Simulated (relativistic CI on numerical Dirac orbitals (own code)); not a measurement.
Ra⁶⁹⁺: sensitivity of the levels to the model

Base calculation: Dirac-Coulomb-Breit CI, separate exchange-only KLI orbitals for each configuration, model QED (radiative potential, 1s self-energy scaled to tabulated hydrogen-like ionisation energies), unscaled Slater integrals.

Configuration list (outside the closed core [Ne]): 3s2 3p6 3d, 3s2 3p5 3d2, 3s 3p6 3d2, 3s2 3p6 4s, 3s2 3p6 4p, 3s2 3p6 4d, 3s2 3p5 3d 4s, 3s2 3p6 4f, 3s2 3p5 3d 4p, 3s2 3p5 3d 4d, 3s2 3p5 3d 4f, 3s 3p6 3d 4s, 3p6 3d2 4p, 3s 3p6 3d 4p, 3s2 3p6 5s, 3s2 3p6 5p, 3s 3p6 3d 4d, 3s2 3p6 5d, 3s 3p6 3d 4f, 3s2 3p6 5f, 3s2 3p6 5g, 3p6 3d3, 3p5 3d4, 3p5 3d3 4s, 3p6 3d2 4s, 3p5 3d2 4s2, 3p6 3d2 4d, 3p5 3d3 4d, 3p5 3d2 4s 4d. Double excitations out of closed p, d and f shells are left out; levels of such configurations are missing from the list, as are those of other unlisted configurations, and high levels can miss mixing partners. These lack a partner that the ground configuration has and come out too high: 3s2 3p5 3d 4p, 3s2 3p5 3d 4f.

Variants: (1) P86 correlation estimate; (2) QED terms removed; (3) only the first 3 configurations. Shifts of the energy above 3s2 3p6 3d 2D_3/2, in eV, for the lowest level and the first level of each name with at least 55 % of one term (blank where a level changes its place among those of its configuration and J or its character, or is not in the variant):

```
               Level     Base   Δ(1)   Δ(2)   Δ(3)
   3s2 3p6 3d 2D_3/2     0.00   0.00   0.00   0.00
   3s2 3p6 3d 2D_5/2   173.53   0.00  -0.41  -0.01
 3s2 3p5 3d2 4D°_1/2   324.11  +0.53  +1.83  -0.97
 3s2 3p5 3d2 4G°_9/2   489.51  +0.53  +1.44  -0.82
3s2 3p5 3d2 2H°_11/2   502.98  +0.53  +1.44  -0.77
 3s2 3p5 3d2 2G°_9/2   525.56  +0.53  +1.44  -0.92
 3s2 3p5 3d2 2F°_5/2   557.90  +0.53  +1.44  -0.60
 3s2 3p5 3d2 2P°_1/2   565.48  +0.53  +1.45  -0.90
3s2 3p5 3d2 4G°_11/2   662.13  +0.53  +1.05  -0.78
   3s 3p6 3d2 4F_3/2  1418.54  +0.72  +9.85  -0.51
   3s 3p6 3d2 4F_7/2  1587.93  +0.72  +9.45  -0.59
   3s 3p6 3d2 4P_3/2  1601.50  +0.72  +9.45  -0.53
   3s 3p6 3d2 2G_9/2  1608.58  +0.72  +9.45  -0.56
   3s 3p6 3d2 2F_5/2  1612.70  +0.72  +9.46  -0.66
```

At this charge energies of transitions that change n are usually good to better than 1 %, and those within a shell (Δn = 0) to a few per cent.

Ionisation energy from the two ground configurations alone: base 8252.08 eV; P86 correlation estimate 8253.95 eV. The NIST ASD value (theoretical) is 8250 eV.

LS names give the leading component of a level, which can be under half, so a name can repeat, a term be missing and a line seem to break the LS rules.

Time and hardware: 4 timed runs behind this needed 0.09 to 2.8 s of wall time each, on one thread of Arm Neoverse V2. The hosts were shared with other jobs.
